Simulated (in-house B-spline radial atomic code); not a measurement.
## Cf⁸⁺: [Rn] 5f4

Computed with an all-electron radial atomic-structure program (B-spline basis): Dirac-Kohn-Sham PBE0, spherical fractional occupations, exact exchange averaged over the configuration, Fermi nucleus of rms radius 5.84348 fm.

Screening seen three ways: the hydrogenic charge with the same mean radius, Z_r = [3n² - l(l+1)]/(2<r>), the one with the same energy, Z_e = n√(-2ε), and Slater's rules. Values are occupation-weighted means over j. An effective charge above Z reflects the relativistic contraction of the inner shells.

```
shell  electrons   ε (eV)  <r> (bohr)     Z_r    Z_e  Slater
   1s          2  -135460      0.0124  120.94  99.78   97.70
   2s          2   -26084     0.05116  117.27  87.57   93.85
   2p          6   -21722      0.0484  103.30  79.91   93.85
   3s          2  -6839.3      0.1336  101.05  67.26   86.75
   3p          6  -5620.2      0.1382   90.47  60.97   86.75
   3d         10  -4442.1      0.1278   82.13  54.21   76.85
   4s          2  -1915.7      0.2886   83.16  47.46   70.25
   4p          6  -1510.1      0.3109   73.97  42.14   70.25
   4d         10  -1072.9      0.3244   64.74  35.52   58.85
   4f         14  -657.61      0.3156   57.03  27.81   47.45
   5s          2   -541.7      0.5884   63.73  31.55   40.35
   5p          6  -408.69      0.6571   55.55  27.40   40.35
   5d         10   -259.1      0.7571   45.57  21.82   26.85
   6s          2  -172.97       1.203   44.87  21.39   16.85
   6p          6  -133.32       1.392   38.09  18.78   16.85
   5f          4  -126.93      0.9626   32.72  15.27   18.95
```

The least bound orbital is 5f7/2 at -126 eV, while the most diffuse is 6p3/2 (<r> = 1.444 bohr against 0.9693 bohr): energy order and size order differ.

Spin-orbit splittings of the orbital energies (j = l + 1/2 above j = l - 1/2 when positive): 2p 5267 eV, 3p 1236 eV, 3d 240.7 eV, 4p 333.8 eV, 4d 60.02 eV, 4f 16.41 eV, 5p 86.04 eV, 5d 13.27 eV, 6p 19.64 eV, 5f 2.278 eV.

For the 1s electron the small component carries 14.8 % of the norm, the zero-frequency Breit interaction raises the level by 639.8 eV, self-energy by 455.6 eV, and vacuum polarisation lowers it by 125.3 eV.

The run behind this took 3.2 s (wall time) on one thread (processor not recorded).
